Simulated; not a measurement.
Reactions of C₃H₈BF (`CCB(C)F`).

Calculated with an electronic-structure code (gas phase, PBE0-D4/def2-TZVP geometries, no zero-point term in ΔE). CCSD(T)/CBS is the MP2 limit (def2-TZVPP, def2-QZVPP) plus CCSD(T) − MP2 in def2-TZVPP, frozen cores. This one scheme is used for every species. Double bonds are as drawn, so ΔE can hold a change between cis and trans. DFT in def2-TZVPP. B3LYP here is the variant with VWN-RPA as its local correlation; programs differ in this. Elements past krypton have def2 core potentials. For In outer-core shells are correlated without core-valence functions, which leaves a few kJ/mol of doubt a bond. Each species was taken in one conformer, which may not be the lowest.

```
                                                                                                                         reaction  B3LYP-D4 (kcal/mol)
                                                                            `CCB(C)F` + `C=CC1(C)CO1` → `C=CB(F)CC` + `CC1(C)CO1`                 -1.7
                                                                              `CCB(C)F` + `N#CO[SiH3]` → `CB(F)[SiH3]` + `CCOC#N`                 42.7
                                                                                    `CCB(C)F` + `O[SiH3]` → `CB(F)O[SiH3]` + `CC`                -35.5
                                                                                            `CCB(C)F` + `CCO` → `CCOB(C)F` + `CC`                -36.4
                                                                                            `CCB(C)F` + `C=C` → `C=CCB(C)F` + CH₄                 -5.8
                                                                                                `CCB(C)F` + `CC` → `CBCC` + `CCF`                 54.9
                                                                                      `CCB(C)F` + `CB(O)F` → `COB(C)F` + `CB(C)F`                 10.6
                                                                              `CCB(C)F` + `B/C(C)=C/C` → `BB(C)CC` + `C/C=C(/C)F`                 58.6
                                                                                               `CCB(C)F` + CH₃SH → `CCSC` + `CBF`                 10.5
`CCB(C)F` + `FC(F)(F)C1=CC(C(F)(F)F)=[O+][In-]([F])([F])[O]1` → `C[B-]1(F)OC(C(F)(F)F)=CC(C(F)(F)F)=[O+]1` + `C[CH2][In]([F])[F]`                 -4.6
```

(1) Give the CCSD(T)/CBS values in the same order. (An estimate is asked.)

Largest T1 diagnostic: 0.016, for `FC(F)(F)C1=CC(C(F)(F)F)=[O+][In-]([F])([F])[O]1`.

## Answers

(1) The calculation gave: -1.6, 44.2, -34.3, -35.4, -5.1, 55.9, 12.4, 60.3, 10.4, -2.2 kcal/mol.

Wall-clock times of runs on species here (5 to 20 atoms): PBE0-D4/def2-TZVPP single point (29 runs), 0.25 to 7 s each on 2 to 11 threads, plus one NVIDIA H100 GPU for 3 of the runs; CCSD(T)/def2-QZVPP single point (5 runs), 4.8 s to 4.8 min each on 2 to 4 threads, plus one NVIDIA H100 GPU for 2 of the runs; PBE0-D4/def2-TZVP relaxation (29 runs), 0.85 s to 2.5 min each on 2 to 11 threads, plus one NVIDIA H100 GPU for 3 of the runs; CCSD(T)/def2-TZVPP single point (29 runs), 0.55 s to 19 min each on 2 to 11 threads, plus one NVIDIA H100 GPU for 3 of the runs. They ran on various AMD EPYC, Arm Neoverse and Intel Xeon processors (where recorded). Some hosts and some GPUs were shared, and the program was a development build.
